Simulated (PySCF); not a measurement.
H$_{2}$Al$_{2}$F$_{4}$, singlet, geometry from GFN2-xTB (such geometries of metal compounds can be far from the true shape).

Input for PySCF:
```python
from pyscf import gto, scf, mp

mol = gto.Mole()
mol.atom = '''
    Al    1.26899936    0.00390037    0.00215817
    Al   -1.26899936   -0.00390037   -0.00215817
    H    -0.00373604    1.21325691    0.00411433
    F     2.02790463    0.00134015    1.44625611
    F     2.03278201    0.01114068   -1.43935016
    H     0.00373604   -1.21325691   -0.00411433
    F    -2.03278201   -0.01114068    1.43935016
    F    -2.02790463   -0.00134015   -1.44625611
'''
mol.basis = 'pcseg-0'
mol.verbose = 4
mol.build()

mf = scf.RHF(mol)
mf.kernel()

pt = mp.MP2(mf, frozen=14)
pt.kernel()
print('E(MP2) = %.10f' % pt.e_tot)
```

Predict the SCF-reference HOMO-LUMO gap from MP2/pcseg-0 run with PySCF.

15.96 eV

What is the computed SCF-reference Mulliken (on the basis functions themselves) charges in atom order (MP2/pcseg-0)?

Al1 1.81, Al2 1.81, H3 -0.55, F4 -0.63, F5 -0.63, H6 -0.55, F7 -0.63, F8 -0.63

What SCF-reference HOMO energy does MP2/pcseg-0 give?

-14.63 eV

What is the computed nuclear repulsion energy (MP2/pcseg-0)?

353.4892 Eh

Give the SCF-reference dipole moment at the level MP2/pcseg-0.

0.00 D

Give the total energy at the level MP2/pcseg-0.

-881.8226 Eh
